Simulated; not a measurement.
Results of a calculation; reference values are marked as such.
Neutral chromium, 24 electrons, occupied as [Ar] 3d5 4s1. Code: a radial shooting solver on a logarithmic mesh with Libxc functionals. Model: non-relativistic Kohn-Sham, r2SCAN, spin-unpolarised, spherical densities, point nucleus; meta-GGA in the generalised Kohn-Sham scheme.

Unscreened Slater integrals over Kohn-Sham orbitals (eV). Empty in this configuration: 4p.

integral     value
F0(3d,3d)   17.591
F2(3d,3d)   7.6467
F4(3d,3d)   4.6748
F0(3d,4s)   8.7915
G2(3d,4s)   1.4065
F0(3d,3p)   20.774
F2(3d,3p)   9.3576
G1(3d,3p)   11.584
G3(3d,3p)   6.9116
F0(3d,3s)   21.278
G2(3d,3s)   8.6484
F0(3d,4p)   6.3901
F2(3d,4p)   1.2733
G1(3d,4p)  0.77697
G3(3d,4p)  0.53357
F0(4s,4s)   7.0178
F0(4s,3p)   9.1833
G1(4s,3p)  0.42953
F0(4s,3s)   9.2180
G0(4s,3s)  0.29988
F0(4s,4p)   5.6415
G1(4s,4p)   3.3529
F0(3p,3p)   25.387
F2(3p,3p)   12.708
F0(3p,3s)   26.129
G1(3p,3s)   17.344
F0(3p,4p)   6.5459
F2(3p,4p)  0.75636
G0(3p,4p)  0.15537
G2(3p,4p)  0.17331
F0(3s,3s)   26.945
F0(3s,4p)   6.5600
G1(3s,4p)  0.18023
F0(4p,4p)   4.8420
F2(4p,4p)   2.4227

Derived for the open shells (J is the average intra-shell exchange parameter used in DFT+U). 3d: Racah B = F2/49 - 5 F4/441 = 0.1031 eV, C = 35 F4/441 = 0.3710 eV, C/B = 3.60, F4/F2 = 0.611, J = (F2 + F4)/14 = 0.8801 eV.

Timing: the run behind this took 0.1 s of wall time on one thread (processor not recorded).
